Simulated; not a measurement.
C2H5IOSi can be A, `C=C[SiH](O)I`, or B, `[SiH3][C@H]1O[C@@H]1I`.

Gas-phase electronic energies from the program, PBE0-D4/def2-TZVP geometries. CBS: MP2 limit from def2 TZ/QZ plus the TZ coupled-cluster correction, frozen cores. DFT in def2-TZVPP. B3LYP here is the variant with VWN-RPA as its local correlation; programs differ in this. Elements past krypton have def2 core potentials. For I outer-core shells are correlated without core-valence functions, which leaves a few kJ/mol of doubt a bond. Each species was taken in one conformer, which may not be the lowest.

A:

```xyz
10

C     1.526    0.716    0.194
C     0.221    0.966    0.119
Si   -1.038   -0.385    0.167
O    -0.351   -1.871    0.154
I    -2.487   -0.099   -1.797
H     2.268    1.509    0.166
H     1.906   -0.296    0.291
H    -0.117    1.996    0.024
H    -1.904   -0.330    1.363
H    -0.023   -2.206   -0.682
```

B:

Z-matrix (Å, degrees):
```
Si
C 1 1.880
H 1 1.485 2 108.9
H 1 1.484 2 109.8 3 -119.8
H 1 1.484 2 108.2 3 119.9
O 2 1.452 1 115.8 3 -167.1
C 2 1.462 1 121.6 3 -102.1
H 2 1.089 1 119.0 3 53.6
I 7 2.125 2 120.4 1 151.1
H 7 1.086 2 122.6 1 3.6
```

(1) Which is lower in electronic energy at CCSD(T)/CBS, and by how much? (Estimate.)

(2) Give E(B) − E(A) in kcal/mol with PBE0-D4, CCSD(T)/def2-TZVPP, r2SCAN-D4, PBE-D4, HF/def2-TZVPP, MP2/def2-TZVPP, B3LYP. (Best estimate.)

Largest T1 diagnostic: 0.012.

## Answers

(1) The program gave: A, by 89.3 kcal/mol.

(2) The calculation gave: PBE0-D4 84.0, CCSD(T)/def2-TZVPP 86.7, r2SCAN-D4 85.4, PBE-D4 80.1, HF/def2-TZVPP 95.7, MP2/def2-TZVPP 88.1, B3LYP 86.7. None reverses the order clearly.

In def2-TZVPP, CCSD(T) changes the Hartree–Fock value by −9.0 kcal/mol (the triples alone add −1.4 kcal/mol) and MP2 changes it by −7.5 kcal/mol. From PBE to PBE0 (25 % exact exchange), in def2-TZVPP and without D4, E(B) − E(A) moves by +3.9 kcal/mol.

Wall-clock times of runs on species here (10 atoms): PBE-D4/def2-TZVPP single point (2 runs), 2.4 to 2.8 s each; PBE0-D4/def2-TZVPP single point (2 runs), 3 to 3.6 s each; r2SCAN-D4/def2-TZVPP single point (2 runs), 4.2 to 5.5 s each; PBE0-D4/def2-TZVP relaxation (2 runs), 32 to 45 s each; PBE0-D4/def2-TZVP vibrational analysis, 2.5 min; CCSD(T)/def2-TZVPP single point (2 runs), 4.1 to 4.6 min each. They ran on 4 threads of Arm Neoverse V1 or Arm Neoverse V2. The hosts were shared, and the program was a development build.
